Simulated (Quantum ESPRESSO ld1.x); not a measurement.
Values are calculated unless marked as measured or tabulated.
Q: Es2+, 97 electrons, occupied as [Rn] 5f11 (the NIST ground configuration). Level of theory: Dirac Kohn-Sham, PW91, spin-unpolarised, spherical densities, point nucleus; open shells fill j = l - 1/2 first (ld1.x of Quantum ESPRESSO 7.5). Some entries of the table are withheld. Estimate them.

orbital,occ.,eigenvalue (hartree),<r^2> (bohr^2),<1/r> (bohr^-1)
1s1/2,2,-5107.9861,0.0002104,142.0
2s1/2,2,-981.9026,0.003063,36.48
2p1/2,2,-948.4746,0.002075,36.29
2p3/2,4,-744.1867,0.003233,24.82
3s1/2,2,-253.8384,0.01990,13.12
3p1/2,2,-238.7458,(1),12.99
3p3/2,4,-190.7644,(2),9.940
3d3/2,4,(3),(4),(5)
3d5/2,6,(6),(7),(8)
4s1/2,2,-67.6892,0.09092,5.621
4p1/2,2,-60.7651,0.08993,5.498
4p3/2,4,-47.7989,0.1158,4.455
4d3/2,4,-37.0754,0.1130,4.282
4d5/2,6,-34.7653,0.1209,4.084
4f5/2,6,-20.6347,0.1101,3.843
4f7/2,8,-19.9973,0.1137,3.769
5s1/2,2,-15.8615,0.3737,2.544
5p1/2,2,-13.0348,0.3996,2.427
5p3/2,4,-9.7082,0.5156,2.028
5d3/2,4,-5.6258,0.6273,1.808
5d5/2,6,-5.1340,0.6756,1.729
6s1/2,2,-2.6591,1.830,1.054
6p1/2,2,-1.8290,2.297,0.9309
6p3/2,4,-1.3202,3.260,0.7575
5f5/2,6,-0.7260,(9),1.193
5f7/2,5,-0.6604,(10),1.153

A: 
(1) 3p1/2 <r^2> (bohr^2): 0.01775
(2) 3p3/2 <r^2> (bohr^2): 0.02379
(3) 3d3/2 eigenvalue (hartree): -167.7857
(4) 3d3/2 <r^2> (bohr^2): 0.01768
(5) 3d3/2 <1/r> (bohr^-1): 9.845
(6) 3d5/2 eigenvalue (hartree): -158.5133
(7) 3d5/2 <r^2> (bohr^2): 0.01926
(8) 3d5/2 <1/r> (bohr^-1): 9.284
(9) 5f5/2 <r^2> (bohr^2): 1.576
(10) 5f7/2 <r^2> (bohr^2): 1.712

The run behind this needed 1.2 s of wall time on one thread (processor not recorded).
